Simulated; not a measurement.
Reaction (formal exchange of groups at the Se–C bond): `C=C(F)[SeH]` + `C#CB[SiH2]C` → `C#CB[SiH2][SeH]` + `C=C(C)F`

Gas-phase electronic energies from the program, PBE0-D4/def2-TZVP geometries. CBS: MP2 limit from def2 TZ/QZ plus the TZ coupled-cluster correction, frozen cores. Functionals use def2-TZVPP. For Se outer-core shells are correlated without core-valence functions, which leaves a few kJ/mol of doubt a bond. Scalar relativity is left out up to krypton. Each species was taken in one conformer, which may not be the lowest. Close contacts that the SMILES don't draw, and that count in the energies: Se···B 2.28 Å in `C#CB[SiH2][SeH]`.

(1) Is it downhill or uphill in electronic energy at CCSD(T)/CBS, and by how much? (An estimate is asked.)

(2) What do these levels give: ωB97M-V, B2PLYP, r2SCAN, MP2/def2-TZVPP, SCS-MP2/def2-TZVPP, CCSD/def2-TZVPP? (Best estimate.)

Largest T1 diagnostic among the species: 0.014.

Results:

(1) Computed: Downhill: ΔE = -1.03 eV.

(2) The calculation gave: ωB97M-V -1.00, B2PLYP -0.94, r2SCAN -1.04, MP2/def2-TZVPP -1.13, SCS-MP2/def2-TZVPP -1.00, CCSD/def2-TZVPP -0.94 eV.

In def2-TZVPP, CCSD(T) changes the Hartree–Fock value by −0.37 eV (the triples alone add −0.06 eV) and MP2 changes it by −0.50 eV. The D4 term adds −0.06 eV with B3LYP and −0.03 eV with PBE0; it sums over pairs of atoms, weighted by their polarisabilities, and B3LYP, whose exchange is more repulsive, gets the larger term.

B3LYP here is the variant with VWN-RPA as its local correlation; programs differ in this.

Wall-clock times of runs on species here (7 to 12 atoms): PBE0-D4/def2-TZVPP single point (4 runs), 1.4 to 4.1 s each; wB97M-V/def2-TZVPP single point (4 runs), 5.5 to 16 s each; PBE0-D4/def2-TZVP relaxation (4 runs), 11 to 45 s each; CCSD(T)/def2-TZVPP single point (4 runs), 34 s to 3.4 min each. They ran on 4 threads of AMD EPYC 7B13 or Arm Neoverse V1 (where recorded). Some hosts were shared, and the program was a development build.
